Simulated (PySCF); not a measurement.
Isomers of C4H13NSi3, one GFN2-xTB conformer each. Single-point energies are computed at PBE0/pcSseg-1 (PySCF, gas phase, no added dispersion term), electronic only.

Question: Rank them by PBE0/pcSseg-1 energy, lowest first (kcal/mol).
A. `[CH2:1]=[C:2]([CH3:3])[Si@@H:4]1[NH:5][SiH2:6][CH2:7][SiH2:8]1` with C1–C2–Si4–N5 -131°, C2–Si4–N5–Si6 -113°, Si4–N5–Si6–C7 -17°, N5–Si6–C7–Si8 20°, Si6–C7–Si8–Si4 -16°
B. `[SiH3:1]/[CH:2]=[CH:3]/[Si@H:4]1[CH2:5][CH2:6][SiH2:7][NH:8]1` with C2–C3–Si4–C5 -76°, C3–Si4–C5–C6 145°, Si4–C5–C6–Si7 -37°, C5–C6–Si7–N8 29°, C6–Si7–N8–Si4 -9°
C. `[CH2:1]=[CH:2][C@@H:3]1[CH2:4][Si@H:5]1[N:6]([SiH3:7])[SiH3:8]` with C1–C2–C3–C4 24°, C4–Si5–N6–Si7 96°
D. `[NH2:1][CH2:2][C:3]1=[CH:4][SiH2:5][C:6]1([SiH3:7])[SiH3:8]` with H–N1–C2–C3 63° and -55°, N1–C2–C3–C4 88°

Answer: A (0.0), B (8.0), C (38.0), D (63.1).

As drawn, the lowest has an Si–Si bond, which the highest lacks; the highest has a four-membered ring, which the lowest lacks. GFN2-xTB itself gives, in the same order: 1.2, 0.0, 5.3, 42.9. GFN2-xTB puts [SiH3]/C=C/[Si@H]1CC[SiH2]N1 lowest instead; measured from each level's own lowest isomer, the values differ by up to 32.7 kcal/mol (C=C[C@@H]1C[Si@H]1N([SiH3])[SiH3]: 5.3 against 38.0).

Question: Which frontier levels, dipoles and rotational constants go with these structures?

Answer: 
```
                           SMILES  HOMO (eV, PBE0/pcSseg-1)  LUMO (eV)  dipole (D)       A, B, C (MHz)
    C=C(C)[Si@@H]1N[SiH2]C[SiH2]1                     -7.10      -0.29        0.42  1878, 813.8, 703.0
     [SiH3]/C=C/[Si@H]1CC[SiH2]N1                     -7.10      -0.89        0.15  2492, 514.7, 486.8
C=C[C@@H]1C[Si@H]1N([SiH3])[SiH3]                     -6.23      -0.19        1.13  2232, 653.3, 555.4
     NCC1=C[SiH2]C1([SiH3])[SiH3]                     -6.82      -0.52        1.27   1250, 1020, 901.2
```

Cost: 4 timed runs behind this (PBE0/pcSseg-1 NMR shielding; inputs of 21 atoms) took 48 s to 1.8 min of wall time each, on one thread of various Arm Neoverse processors (where recorded). Some hosts were shared with other jobs, which can slow a run.
